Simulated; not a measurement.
All-electron atom: In XXV in [Ar] 3d7. Calculated with a radial shooting solver on a logarithmic mesh with Libxc functionals: Dirac Kohn-Sham, LDA (Slater exchange, Perdew-Wang correlation), spin-unpolarised, spherical densities, point nucleus; open shells fill j = l - 1/2 first.

Unscreened Slater integrals over Kohn-Sham orbitals (eV). Large and small components are both included.

F0(3d5/2,3d5/2): 81.580
F2(3d5/2,3d5/2): 41.426
F4(3d5/2,3d5/2): 26.614
F0(3d5/2,3d3/2): 81.981
F2(3d5/2,3d3/2): 41.564
G2(3d5/2,3d3/2): 41.293
G4(3d5/2,3d3/2): 26.524
F0(3d5/2,3p3/2): 76.462
F2(3d5/2,3p3/2): 36.915
G1(3d5/2,3p3/2): 40.809
G3(3d5/2,3p3/2): 26.771
F0(3d5/2,3p1/2): 77.756
G3(3d5/2,3p1/2): 27.708
F0(3d3/2,3d3/2): 82.389
F2(3d3/2,3d3/2): 41.710
F0(3d3/2,3p3/2): 76.779
F2(3d3/2,3p3/2): 36.893
G1(3d3/2,3p3/2): 40.559
G3(3d3/2,3p3/2): 26.609
F0(3d3/2,3p1/2): 78.091
G1(3d3/2,3p1/2): 42.564
F0(3p3/2,3p3/2): 73.390
F2(3p3/2,3p3/2): 36.968
F0(3p3/2,3p1/2): 74.461
G2(3p3/2,3p1/2): 37.243
F0(3p1/2,3p1/2): 75.599

Timing: the run behind this needed 0.07 s on one thread (processor not recorded).
